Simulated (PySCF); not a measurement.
These 9 structures share the formula C8H7F3O. Computed with PySCF, PBE0-D3(BJ)/def2-SVP geometry optimisation, gas phase. Energies are electronic, without zero-point or thermal terms, for one conformer each. No frequencies were run at this level. Point groups hold within 0.08 Å.

**Question.** Rank from lowest to highest electronic energy at this level (kJ/mol).
A. `[F:1][C:2]([F:3])([F:4])[CH2:5][O:6][c:7]1[cH:8][cH:9][cH:10][cH:11][cH:12]1` with C2–C5–O6–C7 96°, C5–O6–C7–C8 165°
B. `[OH:1][C@@H:2]([c:3]1[cH:4][cH:5][cH:6][cH:7][cH:8]1)[C:9]([F:10])([F:11])[F:12]` with H–O1–C2–C3 -175°, O1–C2–C3–C4 26°
C. `[OH:1][c:2]1[cH:3][cH:4][c:5]([CH2:6][C:7]([F:8])([F:9])[F:10])[cH:11][cH:12]1` with H–O1–C2–C3 1°, C4–C5–C6–C7 -86°
D. `[CH3:1][c:2]1[cH:3][cH:4][c:5]([O:6][C:7]([F:8])([F:9])[F:10])[cH:11][cH:12]1` with C4–C5–O6–C7 168° (4-trifluoromethoxytoluene)
E. `[CH3:1][O:2][c:3]1[cH:4][cH:5][cH:6][c:7]([C:8]([F:9])([F:10])[F:11])[cH:12]1` with C1–O2–C3–C4 180°
F. `[O:1]=[C:2]1[CH:3]=[CH:4][C@H:5]([C:6]([F:7])=[C:8]([F:9])[F:10])[CH2:11][CH2:12]1` with C4–C5–C6–F7 -61°, O1–C2–C3–C4 -179°, C3–C4–C5–C6 145°, C4–C5–C11–C12 -48°, C5–C11–C12–C2 55°
G. `[CH2:1]=[C:2]1[CH:3]=[C:4]([C:5]([F:6])([F:7])[F:8])/[C:9]1=[CH:10]/[O:11][CH3:12]` with C9–C10–O11–C12 -175°
H. `[CH2:1]=[C:2]1[CH:3]=[C:4]([C:5]([F:6])([F:7])[F:8])/[C:9]1=[CH:10]\[O:11][CH3:12]` with C9–C10–O11–C12 176°
I. `[OH:1][CH2:2][c:3]1[cH:4][cH:5][c:6]([C:7]([F:8])([F:9])[F:10])[cH:11][cH:12]1` with H–O1–C2–C3 62°, O1–C2–C3–C4 -157° (4-(trifluoromethyl)benzyl alcohol)

**Answer.** C (0.0), D (14.4), B (33.0), I (39.0), E (54.4), A (64.0), F (216.9), G (346.3), H (348.4).

As drawn, the lowest has an aromatic ring and an O–H bond, which the highest lacks; the highest has a four-membered ring and a C=C bond outside aromatic rings, which the lowest lacks. Neighbours about 10 kJ/mol apart or less (O[C@@H](c1ccccc1)C(F)(F)F and OCc1ccc(C(F)(F)F)cc1; COc1cccc(C(F)(F)F)c1 and FC(F)(F)COc1ccccc1; C=C1C=C(C(F)(F)F)/C1=C/OC and C=C1C=C(C(F)(F)F)/C1=C\OC) can change places with a better method, another conformer or zero-point energy. C=C1C=C(C(F)(F)F)/C1=C/OC and C=C1C=C(C(F)(F)F)/C1=C\OC are stereoisomers, 2.1 kJ/mol apart in the conformers taken.

| SMILES | E (Eh) | E rel (kJ/mol) | dipole (D) | point group | A, B, C (MHz) |
| --- | --- | --- | --- | --- | --- |
| Oc1ccc(CC(F)(F)F)cc1 | -682.63077 | 0.0 | 2.59 | – | 2490, 467.3, 440.3 |
| Cc1ccc(OC(F)(F)F)cc1 | -682.62530 | 14.4 | 2.51 | C1 | 2732, 476.5, 437.9 |
| O[C@@H](c1ccccc1)C(F)(F)F | -682.61819 | 33.0 | 1.17 | C1 | 1894, 629.5, 567.3 |
| OCc1ccc(C(F)(F)F)cc1 | -682.61593 | 39.0 | 2.47 | C1 | 2564, 448.6, 412.1 |
| COc1cccc(C(F)(F)F)c1 | -682.61006 | 54.4 | 2.27 | near Cs | 1564, 629.4, 488.2 |
| FC(F)(F)COc1ccccc1 | -682.60639 | 64.0 | 1.79 | C1 | 2408, 495.6, 451.9 |
| O=C1C=C[C@H](C(F)=C(F)F)CC1 | -682.54815 | 216.9 | 2.45 | C1 | 2390, 445.4, 431.2 |
| C=C1C=C(C(F)(F)F)/C1=C/OC | -682.49889 | 346.3 | 2.53 | C1 | 1366, 597.0, 449.1 |
| C=C1C=C(C(F)(F)F)/C1=C\OC | -682.49808 | 348.4 | 3.34 | near Cs | 998.6, 847.7, 499.9 |

**Question.** As an exercise, what shares would exp(−E/RT) give at 500 K from these electronic energies alone (no entropy, no degeneracies)?

**Answer.** RT = 4.157 kJ/mol: Oc1ccc(CC(F)(F)F)cc1 96.9 %, Cc1ccc(OC(F)(F)F)cc1 3.1 %, O[C@@H](c1ccccc1)C(F)(F)F under 0.1 %, OCc1ccc(C(F)(F)F)cc1 under 0.1 %, COc1cccc(C(F)(F)F)c1 under 0.1 %, FC(F)(F)COc1ccccc1 under 0.1 %, O=C1C=C[C@H](C(F)=C(F)F)CC1 under 0.1 %, C=C1C=C(C(F)(F)F)/C1=C/OC under 0.1 %, C=C1C=C(C(F)(F)F)/C1=C\OC under 0.1 %.

Timing: 9 timed runs behind this (PBE0-D3(BJ)/def2-SVP geometry optimisation; inputs of 19 atoms) needed 2.1 to 8.4 min of wall time each (median 3 min), on 1 to 2 threads of various AMD EPYC and Intel Xeon processors (where recorded). Some hosts were shared with other jobs.
